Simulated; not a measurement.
Intended: C3H5O (SMILES [CH]=C(C)O), doublet (typed; the unrestricted solution is spin-contaminated), at a GFN2-xTB geometry, CCSD/6-31G.

Here is a job for the program.
Input:
```yaml
crystal:
  periodic: [false, false, false]
  atoms:
    - {symbol: C, position_ang: [0.86122322, -1.13535914, 0.29492985]}
    - {symbol: C, position_ang: [0.09798036, -0.11748608, 0.03266726]}
    - {symbol: C, position_ang: [-1.35838595, -0.21495342, -0.31297309]}
    - {symbol: O, position_ang: [0.52682308, 1.20205721, 0.03648412]}
    - {symbol: H, position_ang: [1.86182228, -1.37808805, 0.55590500]}
    - {symbol: H, position_ang: [-1.68024337, -1.25095872, -0.31237308]}
    - {symbol: H, position_ang: [-1.93910884, 0.35134192, 0.41227830]}
    - {symbol: H, position_ang: [-1.52511972, 0.22173818, -1.29553065]}
    - {symbol: H, position_ang: [1.46315923, 1.24630078, 0.26010331]}
basis:
  gaussian:
    orbitals: 6-31G
magnetization: {spin_polarized: true, initial_magnetization: 1}
correlation: {method: ccsdt_}
```

What the program printed (banner, timings and long lists left out):

```
Error: YAML parse error: error: line 17 column 23: unknown variant `ccsdt_`, expected one of mp2, rpa, ccsd, ccsd_t, bccd, bccd_t, ccsdt, ccsdt_q, ccsdt_q_b, ccsdtq, fci, sc_nevpt2, fic_nevpt4_sd, fic_mrcisd_q, fic_mrcisd_q_relaxed
  --> <input>:17:23
   |
15 |     orbitals: 6-31G
16 | magnetization: {spin_polarized: true, initial_magnetization: 1}
17 | correlation: {method: ccsdt_}
   |                       ^ unknown variant `ccsdt_`, expected one of mp2, rpa, ccsd, ccsd_t, bccd, bccd_t, ccsdt, ccsdt_q, ccsdt_q_b, ccsdtq, fci, sc_nevpt2, fic_nevpt4_sd, fic_mrcisd_q, fic_mrcisd_q_relaxed
```

**Question.** What went wrong, and how is it mended?

**Answer.** The method name is mistyped: `ccsdt_` is not one the program knows, and the intended CCSD is written `ccsd`. The program stops before any SCF cycle: `Error: YAML parse error: error: line 17 column 23: unknown variant 'ccsdt_', expected one of mp2, rpa, ccsd, ccsd_t, bccd, bccd_t, ccsdt, ccsdt_q, ccsdt_q_b, ccsdtq, fci, sc_nevpt2, fic_nevpt4_sd, fic_mrcisd_q, fic_mrcisd_q_relaxed`. Mend: ccsd.
```diff
 magnetization: {spin_polarized: true, initial_magnetization: 1}
-correlation: {method: ccsdt_}
+correlation: {method: ccsd}
```
The mended run converges to -191.60696 Eh.
